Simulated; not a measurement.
The einsteinium ion Es+, configuration [Xe] 4f14 5d10 5f12 6s1 6p6 7s1 (not the ground configuration). Method: scalar-relativistic Kohn-Sham, SCAN, spin-unpolarised, spherical densities, finite nucleus; meta-GGA in the generalised Kohn-Sham scheme; Fermi nuclear charge, rms radius 5.85 fm (estimated from 0.836 A^(1/3) + 0.57 fm); computed with a radial shooting solver on a logarithmic mesh with Libxc functionals.

Radial electron density D(r) = 4 pi r^2 rho(r):

```
   r/bohr * D(r) (the largest magnitude, 197, reaches the edge; | marks zero)
 0.002198 |                    *
 0.003051 |                           *
 0.004235 |                                  *
 0.005833 |                                       *
 0.008097 |                                        *
  0.01124 |                                     *
   0.0156 |                                   *
  0.02149 |                                       *
  0.02983 |                                                  *
  0.04141 |                                                      *
  0.05748 |                                             *
  0.07916 |                                              *
   0.1099 |                                                     *
   0.1525 |                                       *
   0.2118 |                                   *
   0.2916 |                                     *
   0.4048 |                   *
    0.562 |             *
   0.7739 |          *
    1.074 |     *
    1.491 |  *
     2.07 |*
    2.851 *
    3.958 *
    5.494 *
    7.627 *
     10.5 *
```

D(r) has 5 maxima, at r = 0.00736, 0.0379, 0.107, 0.261, 0.580 bohr, and minima at 0.0154, 0.0669, 0.186, 0.544 bohr, inside which lie 1.82, 10.71, 30.16, 63.95 electrons.

Cost: the run behind this took 0.29 s (wall time) on one thread (processor not recorded).
